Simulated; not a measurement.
Species: Ga19P19H44 rod of 8 cages (charge 0, multiplicity 1).

The numbers are results of PBE-D3(BJ)/def2-SVP, not measurements. No frequencies were computed at this level.

Input:
```yaml
crystal:
  periodic: [false, false, false]
  atoms:
    - { symbol: Ga, position_ang: [-2.035835, 0.673005, -0.687671] }
    - { symbol: P, position_ang: [-3.374711, -0.665088, 0.70007] }
    - { symbol: P, position_ang: [-0.680008, -0.678432, -2.007869] }
    - { symbol: P, position_ang: [-0.673475, 2.049341, 0.67985] }
    - { symbol: Ga, position_ang: [-4.744359, -2.033308, -0.652433] }
    - { symbol: Ga, position_ang: [-2.010666, -2.05494, -3.414421] }
    - { symbol: Ga, position_ang: [-2.043786, -2.064899, 2.061597] }
    - { symbol: Ga, position_ang: [0.648745, -2.060001, -0.676773] }
    - { symbol: Ga, position_ang: [0.695634, 0.684798, -3.400218] }
    - { symbol: Ga, position_ang: [0.698203, 0.655832, 2.021029] }
    - { symbol: Ga, position_ang: [0.671827, 3.440693, -0.678986] }
    - { symbol: P, position_ang: [-3.39403, -3.405203, -2.074325] }
    - { symbol: P, position_ang: [-0.687714, -3.418643, 0.668701] }
    - { symbol: P, position_ang: [-0.663378, -0.698124, 3.403735] }
    - { symbol: P, position_ang: [2.061496, -0.673051, 0.702756] }
    - { symbol: P, position_ang: [2.033031, 2.040318, -1.978155] }
    - { symbol: Ga, position_ang: [-2.009843, -4.78198, -0.662658] }
    - { symbol: Ga, position_ang: [3.405358, 0.71237, -0.651038] }
    - { symbol: P, position_ang: [-6.142234, -3.399855, 0.693105] }
    - { symbol: P, position_ang: [-3.406712, -3.442668, 3.415685] }
    - { symbol: P, position_ang: [2.070993, 2.046439, 3.455323] }
    - { symbol: P, position_ang: [2.021157, 4.804379, 0.684171] }
    - { symbol: Ga, position_ang: [-4.75638, -4.765779, -3.402489] }
    - { symbol: Ga, position_ang: [-4.779434, -4.783018, 2.049403] }
    - { symbol: Ga, position_ang: [3.419091, 3.440753, -3.383537] }
    - { symbol: Ga, position_ang: [3.405845, 3.412757, 2.075926] }
    - { symbol: P, position_ang: [-3.429533, -6.10619, 0.665278] }
    - { symbol: P, position_ang: [4.751243, 2.020025, 0.715859] }
    - { symbol: Ga, position_ang: [-7.504251, -4.795881, -0.671203] }
    - { symbol: Ga, position_ang: [3.409304, 6.117989, -0.683341] }
    - { symbol: P, position_ang: [-6.128232, -6.124892, -2.027316] }
    - { symbol: P, position_ang: [4.76021, 4.772312, -2.030749] }
    - { symbol: Ga, position_ang: [-4.739432, -7.506, -0.671778] }
    - { symbol: Ga, position_ang: [6.117391, 3.395713, -0.717254] }
    - { symbol: P, position_ang: [4.774725, 4.771439, 3.393414] }
    - { symbol: P, position_ang: [4.780567, 7.457418, 0.665506] }
    - { symbol: Ga, position_ang: [6.129361, 6.12031, 2.065407] }
    - { symbol: P, position_ang: [7.5061, 4.776232, 0.715262] }
    - { symbol: H, position_ang: [-2.980977, 1.588897, -1.566898] }
    - { symbol: H, position_ang: [-4.26295, 0.121177, 1.51433] }
    - { symbol: H, position_ang: [-1.525165, 2.870981, 1.524132] }
    - { symbol: H, position_ang: [-5.652857, -1.127808, -1.595629] }
    - { symbol: H, position_ang: [-1.119388, -2.928362, -4.280743] }
    - { symbol: H, position_ang: [-2.953584, -1.119643, -4.297147] }
    - { symbol: H, position_ang: [1.59354, -2.941621, -1.559201] }
    - { symbol: H, position_ang: [1.596776, -0.23527, -4.288683] }
    - { symbol: H, position_ang: [-0.231737, 1.609395, -4.303658] }
    - { symbol: H, position_ang: [-0.216133, 4.362502, -1.596427] }
    - { symbol: H, position_ang: [0.134887, -4.230777, 1.523936] }
    - { symbol: H, position_ang: [-1.52647, 0.151246, 4.237793] }
    - { symbol: H, position_ang: [0.138556, -1.48015, 4.27028] }
    - { symbol: H, position_ang: [2.831262, -1.49649, 1.532686] }
    - { symbol: H, position_ang: [-1.135995, -5.662048, -1.559649] }
    - { symbol: H, position_ang: [4.329532, -0.278416, -1.578811] }
    - { symbol: H, position_ang: [-6.948828, -2.591894, 1.522362] }
    - { symbol: H, position_ang: [-4.197343, -2.557855, 4.264945] }
    - { symbol: H, position_ang: [-2.556505, -4.241632, 4.216427] }
    - { symbol: H, position_ang: [1.26454, 2.866383, 4.219369] }
    - { symbol: H, position_ang: [2.875205, 1.242293, 4.207962] }
    - { symbol: H, position_ang: [1.233708, 5.589055, 1.475659] }
    - { symbol: H, position_ang: [-3.839542, -5.715158, -4.28343] }
    - { symbol: H, position_ang: [-5.710702, -3.854638, -4.272166] }
    - { symbol: H, position_ang: [-5.67348, -5.664921, 2.965604] }
    - { symbol: H, position_ang: [4.340941, 2.506237, -4.274452] }
    - { symbol: H, position_ang: [2.498802, 4.310579, -4.298608] }
    - { symbol: H, position_ang: [-2.575634, -6.953531, 1.51055] }
    - { symbol: H, position_ang: [5.626241, 1.259854, 1.511733] }
    - { symbol: H, position_ang: [-8.41856, -3.843547, -1.551934] }
    - { symbol: H, position_ang: [-8.395401, -5.691892, 0.219755] }
    - { symbol: H, position_ang: [2.484956, 7.043263, -1.569555] }
    - { symbol: H, position_ang: [-6.965829, -6.971721, -2.855131] }
    - { symbol: H, position_ang: [5.593358, 5.586944, -2.822455] }
    - { symbol: H, position_ang: [-3.846298, -8.396056, -1.565798] }
    - { symbol: H, position_ang: [-5.668251, -8.405261, 0.260724] }
    - { symbol: H, position_ang: [7.020976, 2.524247, -1.62117] }
    - { symbol: H, position_ang: [3.926448, 5.55954, 4.30439] }
    - { symbol: H, position_ang: [5.560492, 3.909529, 4.228539] }
    - { symbol: H, position_ang: [3.93328, 8.306457, 1.4993] }
    - { symbol: H, position_ang: [5.572827, 8.30331, -0.119592] }
    - { symbol: H, position_ang: [7.022094, 7.007574, 2.98245] }
    - { symbol: H, position_ang: [8.315851, 3.981168, 1.46429] }
    - { symbol: H, position_ang: [8.301519, 5.600658, -0.129582] }
basis:
  gaussian: { orbitals: def2-svp }
hamiltonian:
  xc: pbe
  dispersion: d3bj
relax:
  max_steps: 150
  f_tol: 0.02
scf:
  lower_state_search: "off"
```

Output:

```
[...]
13230 factors; their error is unknown
mean field evaluation 32: about -1171994.7692 eV, gradient 2.9e-3 eV
mean field -1171994.76919849 eV, -43070.0133614578 hartree, gradient 2.9e-6 eV, S^2 0.000000; 0 other end points of the search recorded, 0 dependent functions left out
reference -1171994.76935200 eV, -43070.0133670993 hartree; 459, 459 occupied and 711, 711 virtual orbitals, 13230 factors
relax step   4: F+E_penalty+E_count = -1172001.09271414 eV  Δ(F+E_penalty+E_count) = -3.601e-1 eV  max|allowed force component| = 1.711e-1 eV/Å  Δτ_max = 0.1555 Å  (20 SCF iters, accepted)
these checks for a lower state are left out or cut short: stability, starts, cluster_reference, orbital_swaps, neighbouring_geometries, increment
13230 factors; their error is unknown
mean field -1171994.79508871 eV, -43070.0143129057 hartree, gradient 1.8e-6 eV, S^2 0.000000; 0 other end points of the search recorded, 0 dependent functions left out
reference -1171994.79524204 eV, -43070.0143185404 hartree; 459, 459 occupied and 711, 711 virtual orbitals, 13230 factors
relax step   5: F+E_penalty+E_count = -1172001.12007257 eV  Δ(F+E_penalty+E_count) = -2.736e-2 eV  max|allowed force component| = 6.886e-2 eV/Å  Δτ_max = 0.0489 Å  (20 SCF iters, accepted)
these checks for a lower state are left out or cut short: stability, starts, cluster_reference, orbital_swaps, neighbouring_geometries, increment
13230 factors; their error is unknown
mean field -1171994.80280146 eV, -43070.0145963442 hartree, gradient 1.8e-6 eV, S^2 0.000000; 0 other end points of the search recorded, 0 dependent functions left out
reference -1171994.80295480 eV, -43070.0146019792 hartree; 459, 459 occupied and 711, 711 virtual orbitals, 13230 factors
relax step   6: F+E_penalty+E_count = -1172001.11635270 eV  Δ(F+E_penalty+E_count) = +3.720e-3 eV  max|allowed force component| = 8.953e-2 eV/Å  Δτ_max = 0.0671 Å  (20 SCF iters, rejected (line search))
these checks for a lower state are left out or cut short: stability, starts, cluster_reference, orbital_swaps, neighbouring_geometries, increment
13230 factors; their error is unknown
mean field -1171994.80431484 eV, -43070.0146519598 hartree, gradient 1.7e-6 eV, S^2 0.000000; 0 other end points of the search recorded, 0 dependent functions left out
reference -1171994.80446813 eV, -43070.0146575931 hartree; 459, 459 occupied and 711, 711 virtual orbitals, 13230 factors
relax step   7: F+E_penalty+E_count = -1172001.12655596 eV  Δ(F+E_penalty+E_count) = -6.483e-3 eV  max|allowed force component| = 1.485e-2 eV/Å  Δτ_max = 0.0325 Å  (21 SCF iters, accepted)
these checks for a lower state are left out or cut short: stability, starts, cluster_reference, orbital_swaps, neighbouring_geometries, increment
13230 factors; their error is unknown
mean field -1171994.81171502 eV, -43070.0149239114 hartree, gradient 1.6e-6 eV, S^2 0.000000; 0 other end points of the search recorded, 0 dependent functions left out
reference -1171994.81186834 eV, -43070.0149295458 hartree; 459, 459 occupied and 711, 711 virtual orbitals, 13230 factors
relax step   8: F+E_penalty+E_count = -1172001.12965434 eV  Δ(F+E_penalty+E_count) = -3.098e-3 eV  max|allowed force component| = 3.109e-2 eV/Å  Δτ_max = 0.0432 Å  (21 SCF iters, accepted)
these checks for a lower state are left out or cut short: stability, starts, cluster_reference, orbital_swaps, neighbouring_geometries, increment
13230 factors; their error is unknown
mean field evaluation 64: about -1171995.3119 eV, gradient 1.9e0 eV
mean field -1171994.81623291 eV, -43070.0150899406 hartree, gradient 1.7e-6 eV, S^2 0.000000; 0 other end points of the search recorded, 0 dependent functions left out
reference -1171994.81638624 eV, -43070.0150955756 hartree; 459, 459 occupied and 711, 711 virtual orbitals, 13230 factors
relax step   9: F+E_penalty+E_count = -1172001.13121759 eV  Δ(F+E_penalty+E_count) = -1.563e-3 eV  max|allowed force component| = 1.513e-2 eV/Å  Δτ_max = 0.0328 Å  (21 SCF iters, accepted)
these checks for a lower state are left out or cut short: stability, starts, cluster_reference, orbital_swaps, neighbouring_geometries, increment
13230 factors; their error is unknown
mean field -1171994.81754624 eV, -43070.0151382047 hartree, gradient 1.7e-6 eV, S^2 0.000000; 0 other end points of the search recorded, 0 dependent functions left out
reference -1171994.81769960 eV, -43070.0151438408 hartree; 459, 459 occupied and 711, 711 virtual orbitals, 13230 factors
relax step  10: F+E_penalty+E_count = -1172001.13265967 eV  Δ(F+E_penalty+E_count) = -1.442e-3 eV  max|allowed force component| = 1.383e-2 eV/Å  Δτ_max = 0.0371 Å  (21 SCF iters, accepted)
these checks for a lower state are left out or cut short: stability, starts, cluster_reference, orbital_swaps, neighbouring_geometries, increment
13230 factors; their error is unknown
mean field -1171994.81861506 eV, -43070.0151774830 hartree, gradient 1.7e-6 eV, S^2 0.000000; 0 other end points of the search recorded, 0 dependent functions left out
reference -1171994.81876844 eV, -43070.0151831198 hartree; 459, 459 occupied and 711, 711 virtual orbitals, 13230 factors
relax step  11: F+E_penalty+E_count = -1172001.13349246 eV  Δ(F+E_penalty+E_count) = -8.328e-4 eV  max|allowed force component| = 1.966e-2 eV/Å  Δτ_max = 0.0405 Å  (21 SCF iters, accepted)
Total energy: -1172001.13364584 eV, -43070.2472505838 hartree
Atom 0 at    -2.157504     0.652245    -0.867380 Å, force    -0.002752     0.008984    -0.000585 eV/Å
Atom 1 at    -3.454563    -0.747744     0.573894 Å, force     0.002096    -0.003587     0.001456 eV/Å
Atom 2 at    -0.685768    -0.688443    -2.080862 Å, force     0.001456     0.000328     0.002092 eV/Å
Atom 3 at    -0.675976     2.031725     0.571857 Å, force     0.001484     0.000557     0.002080 eV/Å
Atom 4 at    -4.958273    -2.166897    -0.795249 Å, force    -0.012890     0.012808    -0.009065 eV/Å
Atom 5 at    -2.115136    -2.120507    -3.522326 Å, force    -0.002415    -0.006065    -0.018326 eV/Å
Atom 6 at    -2.142323    -2.143435     1.888493 Å, force     0.001509    -0.000599    -0.000886 eV/Å
Atom 7 at     0.655335    -2.159209    -0.866449 Å, force     0.008460     0.000961     0.000712 eV/Å
Atom 8 at     0.655856     0.655578    -3.545429 Å, force    -0.001684    -0.002537    -0.018449 eV/Å
Atom 9 at     0.660688     0.659639     1.886490 Å, force    -0.003545     0.000302    -0.000966 eV/Å
Atom 10 at     0.628796     3.441193    -0.854625 Å, force    -0.009881     0.002253    -0.003881 eV/Å
Atom 11 at    -3.455577    -3.459780    -2.038816 Å, force     0.000832    -0.001222     0.018455 eV/Å
Atom 12 at    -0.745005    -3.455326     0.574960 Å, force    -0.002945     0.001334     0.002477 eV/Å
Atom 13 at    -0.710845    -0.708866     3.268936 Å, force    -0.003973    -0.000796     0.000105 eV/Å
Atom 14 at     2.033933    -0.676117     0.572777 Å, force    -0.001006     0.002773    -0.002241 eV/Å
Atom 15 at     2.085775     2.086328    -2.070933 Å, force     0.003478     0.006390     0.005503 eV/Å
Atom 16 at    -2.161679    -4.961087    -0.794223 Å, force     0.009912    -0.012289    -0.008330 eV/Å
Atom 17 at     3.441308     0.629521    -0.855470 Å, force     0.003908    -0.013787    -0.005362 eV/Å
Atom 18 at    -6.198925    -3.567130     0.682829 Å, force     0.004995     0.001443    -0.000008 eV/Å
Atom 19 at    -3.475319    -3.480745     3.309753 Å, force    -0.001530    -0.000733     0.004602 eV/Å
Atom 20 at     2.072655     2.070396     3.294559 Å, force    -0.004954    -0.002587    -0.016369 eV/Å
Atom 21 at     2.100237     4.800738     0.618094 Å, force    -0.000939    -0.002686     0.004701 eV/Å
Atom 22 at    -4.850577    -4.854517    -3.489661 Å, force    -0.006286    -0.004612    -0.019656 eV/Å
Atom 23 at    -5.017825    -5.022972     2.101595 Å, force    -0.004601    -0.003226     0.003804 eV/Å
Atom 24 at     3.389501     3.388731    -3.590649 Å, force    -0.004329    -0.006064    -0.017014 eV/Å
Atom 25 at     3.469510     3.468287     1.955624 Å, force     0.004552     0.004882     0.007039 eV/Å
Atom 26 at    -3.560923    -6.203491     0.683654 Å, force     0.003677     0.006013    -0.000242 eV/Å
Atom 27 at     4.801713     2.102399     0.614329 Å, force    -0.000005     0.001006     0.006002 eV/Å
Atom 28 at    -7.780117    -4.943485    -0.619077 Å, force    -0.008131     0.007121    -0.007569 eV/Å
Atom 29 at     3.406188     6.240571    -0.758443 Å, force    -0.001417     0.007203     0.004095 eV/Å
Atom 30 at    -6.130521    -6.136941    -1.885641 Å, force     0.003411     0.000299     0.010571 eV/Å
Atom 31 at     4.764009     4.771837    -1.998568 Å, force     0.008934     0.009157     0.016245 eV/Å
Atom 32 at    -4.934228    -7.785614    -0.620036 Å, force     0.004112    -0.009662    -0.007512 eV/Å
Atom 33 at     6.236314     3.413685    -0.762990 Å, force     0.007966     0.000271     0.005562 eV/Å
Atom 34 at     4.845063     4.838849     3.399365 Å, force    -0.005251    -0.003536    -0.002979 eV/Å
Atom 35 at     4.864272     7.457232     0.821006 Å, force    -0.004328    -0.002461    -0.009546 eV/Å
Atom 36 at     6.369187     6.372103     2.325705 Å, force    -0.000154     0.001537     0.004513 eV/Å
Atom 37 at     7.454179     4.877527     0.811037 Å, force    -0.006175     0.000041    -0.014844 eV/Å
Atom 38 at    -3.035216     1.728315    -1.613165 Å, force     0.002936    -0.005255     0.005200 eV/Å
Atom 39 at    -4.160628     0.077776     1.512758 Å, force     0.002531    -0.000694    -0.003222 eV/Å
Atom 40 at    -1.383169     2.859611     1.507919 Å, force     0.001963    -0.000417    -0.003308 eV/Å
Atom 41 at    -5.871718    -1.119968    -1.544249 Å, force     0.006012    -0.007585     0.006053 eV/Å
Atom 42 at    -1.067572    -3.054508    -4.256731 Å, force    -0.010671     0.008529     0.007408 eV/Å
Atom 43 at    -3.047428    -1.074705    -4.260928 Å, force     0.006617    -0.009536     0.006795 eV/Å
Atom 44 at     1.732456    -3.036377    -1.610888 Å, force    -0.003967     0.001144     0.003570 eV/Å
Atom 45 at     1.735511    -0.247604    -4.269833 Å, force    -0.012387     0.011313     0.009421 eV/Å
Atom 46 at    -0.249404     1.734123    -4.268777 Å, force     0.011054    -0.011942     0.009323 eV/Å
Atom 47 at    -0.237341     4.529345    -1.593331 Å, force     0.002526    -0.002418     0.003733 eV/Å
Atom 48 at     0.080569    -4.160215     1.514699 Å, force    -0.001137     0.002368    -0.003506 eV/Å
Atom 49 at    -1.422060     0.124880     4.190087 Å, force     0.004726     0.001409     0.000140 eV/Å
Atom 50 at     0.119166    -1.415086     4.197147 Å, force     0.002475     0.002474     0.000785 eV/Å
Atom 51 at     2.862790    -1.381391     1.509203 Å, force     0.001347    -0.000101    -0.002090 eV/Å
Atom 52 at    -1.114036    -5.873992    -1.542613 Å, force    -0.005962     0.005621     0.005084 eV/Å
Atom 53 at     4.528150    -0.237737    -1.595160 Å, force    -0.003700     0.004449     0.004977 eV/Å
Atom 54 at    -6.952693    -2.712195     1.553125 Å, force     0.005522    -0.002829    -0.001420 eV/Å
Atom 55 at    -4.106487    -2.585006     4.233591 Å, force     0.003243    -0.000866    -0.003465 eV/Å
Atom 56 at    -2.575429    -4.114202     4.227862 Å, force    -0.000585     0.003033    -0.002138 eV/Å
Atom 57 at     1.346027     2.884887     4.219753 Å, force    -0.001245     0.000260     0.002902 eV/Å
Atom 58 at     2.887154     1.341899     4.218117 Å, force     0.001564    -0.001937     0.003933 eV/Å
Atom 59 at     1.389512     5.638870     1.541592 Å, force     0.000966    -0.001894    -0.004706 eV/Å
Atom 60 at    -3.859642    -5.830174    -4.251317 Å, force    -0.002891     0.004099     0.004383 eV/Å
Atom 61 at    -5.828550    -3.862795    -4.247384 Å, force     0.004415    -0.002748     0.003349 eV/Å
Atom 62 at    -5.769741    -5.774670     3.265532 Å, force     0.002634     0.002678    -0.010396 eV/Å
Atom 63 at     4.508789     2.513185    -4.280113 Å, force    -0.011681     0.009325     0.007252 eV/Å
Atom 64 at     2.514380     4.501256    -4.291023 Å, force     0.008568    -0.011286     0.008168 eV/Å
Atom 65 at    -2.705365    -6.956153     1.554484 Å, force    -0.004128     0.006505    -0.003205 eV/Å
Atom 66 at     5.642955     1.392648     1.535830 Å, force    -0.002048     0.001829    -0.005182 eV/Å
Atom 67 at    -8.578643    -3.906752    -1.512833 Å, force     0.000199    -0.005221     0.003631 eV/Å
Atom 68 at    -8.498873    -5.873278     0.447134 Å, force     0.004980     0.002675     0.001692 eV/Å
Atom 69 at     2.603722     7.364192    -1.507863 Å, force    -0.000769    -0.002358    -0.000387 eV/Å
Atom 70 at    -6.954222    -6.961163    -2.723524 Å, force     0.001333     0.000680     0.003493 eV/Å
Atom 71 at     5.638175     5.647786    -2.724235 Å, force     0.002396     0.001928     0.003968 eV/Å
Atom 72 at    -3.895684    -8.581566    -1.514123 Å, force    -0.005811     0.000770     0.004061 eV/Å
Atom 73 at    -5.863614    -8.507105     0.444938 Å, force     0.004285     0.005861     0.000386 eV/Å
Atom 74 at     7.360468     2.615055    -1.515469 Å, force    -0.001730    -0.002046    -0.001057 eV/Å
Atom 75 at     4.042577     5.564994     4.335166 Å, force     0.005104    -0.003222    -0.007585 eV/Å
Atom 76 at     5.579687     4.029753     4.322508 Å, force    -0.001828     0.003975    -0.004320 eV/Å
Atom 77 at     4.128729     8.406248     1.600955 Å, force     0.001834    -0.005270    -0.001837 eV/Å
Atom 78 at     5.684062     8.386255     0.104464 Å, force     0.002633     0.000868     0.005834 eV/Å
Atom 79 at     7.233877     7.237179     3.307107 Å, force    -0.000925    -0.001213    -0.002804 eV/Å
Atom 80 at     8.417738     4.151311     1.581274 Å, force    -0.001587    -0.001945     0.001891 eV/Å
Atom 81 at     8.368017     5.707566     0.086539 Å, force    -0.000402    -0.000222     0.007013 eV/Å
Dipole moment:     6.089167     6.094676     5.575782 e Å
Checks for a lower state left out: stability, starts, cluster_reference, orbital_swaps, neighbouring_geometries, increment
```

Cost: roughly 70 core-minutes.
